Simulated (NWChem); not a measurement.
Molecule: C$_{4}$H$_{4}$N$_{2}$; SMILES N#C/C=N\C=C

```xyz
10

C     -0.5573    -2.4812     0.0011
C     -0.4125    -1.1487    -0.0015
N      0.8695    -0.5979    -0.0006
C      1.0355     0.6758     0.0003
C     -0.0145     1.6703     0.0003
N     -0.8483     2.4820     0.0003
H      0.3129    -3.1301     0.0037
H     -1.5409    -2.9391     0.0008
H     -1.2800    -0.4844    -0.0043
H      2.0519     1.0678     0.0010
```
Atoms are numbered in this order, from 1.

Results from NWChem. Medium grid unless said otherwise, to which SCAN and Minnesota functionals are sensitive. All runs use the structure optimised with B3LYP/6-31G* (spherical d).

What does the run give for r2SCAN/def2-SVP? Quantities: highest occupied level (eV); orbital gap (eV); dipole (D).


```json
{
 "highest occupied level (eV)": "-7.06",
 "orbital gap (eV)": "3.65",
 "dipole (D)": "2.34"
}
```
